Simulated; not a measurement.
The same group exchange along the group F, Cl, Br.

Isolated molecules relaxed with PBE0-D4/def2-TZVP; ΔE leaves out vibrations. CCSD(T)/CBS adds triple-zeta CCSD(T) − MP2 to the extrapolated MP2 energy (def2 sets, frozen cores). Functionals use def2-TZVPP. For Br, Ge outer-core shells are correlated without core-valence functions, which leaves a few kJ/mol of doubt a bond. Scalar relativity is left out up to krypton. Each species was taken in one conformer, which may not be the lowest. Close contacts that the SMILES don't draw, and that count in the energies: O···B 1.66 Å in `BC(=O)N=C`.

```json
{"reaction": "`[BH2][GeH2][F]` + `C=NC=O` → `BC(=O)N=C` + `[F][GeH3]`", "LDA (SPW92) (kJ/mol)": "-61", "PBE-D4 (kJ/mol)": "-37", "ωB97M-V (kJ/mol)": "-19", "CCSD(T)/CBS(def2) (kJ/mol)": "-6"}
{"reaction": "`[BH2][GeH2][Cl]` + `C=NC=O` → `BC(=O)N=C` + `[Cl][GeH3]`", "LDA (SPW92) (kJ/mol)": "-60", "PBE-D4 (kJ/mol)": "-36", "ωB97M-V (kJ/mol)": "-18", "CCSD(T)/CBS(def2) (kJ/mol)": "-4"}
{"reaction": "`[BH2][GeH2][Br]` + `C=NC=O` → `BC(=O)N=C` + `[GeH3][Br]`", "LDA (SPW92) (kJ/mol)": "-60", "PBE-D4 (kJ/mol)": "-35", "ωB97M-V (kJ/mol)": "-17", "CCSD(T)/CBS(def2) (kJ/mol)": "-4"}
```

Largest T1 diagnostic: 0.018, for `BC(=O)N=C`.

Wall times of runs on species here (5 to 9 atoms): PBE-D4/def2-TZVPP single point (8 runs), 0.75 to 3.1 s each; PBE0-D4/def2-TZVP vibrational analysis (8 runs), 14 s to 2.1 min each. They ran on 2 to 4 threads of various Arm Neoverse processors (where recorded). Some hosts were shared, so the times are rough. The program was a development build.
